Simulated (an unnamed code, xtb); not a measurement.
One start relaxed at several levels (xtb for GFN2-xTB, else the unnamed code in def2-TZVP; correlated levels with the program's default frozen cores; the unnamed code runs restricted): C2H7FSi (intended: SMILES FCC[SiH3]), torsions set: F1-C2-C3-Si4 = 180 deg, C2-C3-Si4-H9 = 120 deg.

```xyz
11

F     -2.3767    -0.8532     0.5381
C     -1.0463    -0.8874     0.1581
C     -0.4456     0.5135     0.1992
Si     1.3585     0.4997    -0.3113
H     -0.9633    -1.3158    -0.8636
H     -0.4924    -1.5449     0.8606
H     -0.5165     0.9154     1.2318
H     -1.0099     1.1836    -0.4831
H      1.5428     1.3532    -1.4944
H      1.7677    -0.8765    -0.6293
H      2.1815     1.0123     0.7939
```
Charge 0, spin multiplicity 1.

MP2 started from a stationary point reached with PBE0/def2-TZVP. The start has about Cs symmetry, which a relaxation tends to keep; saddle points are then followed down their imaginary modes, and whether a run stops on one can hang on numerical noise. Bonds are judged by distance (1.2 times the sum of covalent radii, 1.32 for bridging hydrogen, 1.5 where pieces are held stiffly; atoms across a flat four-ring of two O, N, S or halogen bridges, and doubly bridged s-block atoms, are not joined).

```csv
level,first stationary point,lowering from it (kcal/mol),final structure,point group,C–C bonds (Å),C–F bonds (Å),C–Si bonds (Å),lowest mode (cm⁻¹),"rough cost (core-s, shared machine)"
GFN2-xTB,"first-order saddle, 112i cm⁻¹",1.1,same bonds,Cs,1.513,1.379,1.902,100,-
PBE,"first-order saddle, 121i cm⁻¹",1.3,same bonds,Cs,1.513,1.410,1.895,103,400
PBE0,"first-order saddle, 124i cm⁻¹",1.3,same bonds,Cs,1.505,1.388,1.882,106,600
MP2,"first-order saddle, 129i cm⁻¹",1.5,same bonds,Cs,1.508,1.395,1.885,110,1000 (from a pre-relaxed start)
```
